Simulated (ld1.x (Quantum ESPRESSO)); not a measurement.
# iron: ultrasoft pseudisation with PBEsol, scalar-relativistic reference atom.

* Element: iron
* Generator: ld1.x (Quantum ESPRESSO) 7.5
* Type: ultrasoft
* Functional: PBEsol
* Relativity: scalar-relativistic
* Frozen core: [Ne]
* Valence charge: 16
* Reference configuration: 3s2 3p6 3d6 4s1.75 4p0.25
* Partial waves: 3s (bound): rcut 1.10, rcutus 1.15 bohr; 4s (bound): rcut 1.10, rcutus 1.15 bohr; 3p (bound): rcut 1.20, rcutus 1.30 bohr; 4p (bound): rcut 1.20, rcutus 1.30 bohr; 3d (bound): rcut 1.10, rcutus 1.30 bohr; 3d channel at 4.1 Ry: rcut 1.10, rcutus 1.30 bohr
* Local potential: all-electron potential smoothed inside 1.25 bohr (lloc = -1)
* Core correction: none
* Augmentation charge: PSQ, inside the norm-conserving radii

All-electron outer shells of the reference configuration (PBEsol, scalar-relativistic, ld1.x):

| shell | level (eV) | outermost node (bohr) | outermost maximum (bohr) |
| --- | --- | --- | --- |
| 2s | -819.28 | 0.08 | 0.22 |
| 2p | -698.43 | – | 0.18 |
| 3s | -94.23 | 0.33 | 0.70 |
| 3p | -60.39 | 0.30 | 0.72 |
| 3d | -7.98 | – | 0.71 |
| 4s | -5.60 | 1.00 | 2.41 |
| 4p | -1.53 | 1.10 | 3.25 |

Calculated quality:

```json
{"Largest excitation error": "+9.6 meV (all-electron minus pseudo) for 3s2 3p6 3d7 4s0 4p0, out of 7 test configurations", "Lowest eigenvalue of the overlap operator": "-3.27 (s channel); it is negative, so in a basis up to 400 Ry S is not positive definite and the file is unfit for use", "Density cutoff estimated by the generator": "352 Ry"}
```

The ghost test of this file was not conclusive. Its overlap operator is not positive definite in a basis up to 400 Ry (lowest eigenvalue s -3.27), so the file is unfit for use: the generalised eigenproblem breaks down once the basis is large enough, and its test numbers describe a broken file.

Generation and tests took about 2.7 s on one core of a shared server CPU.
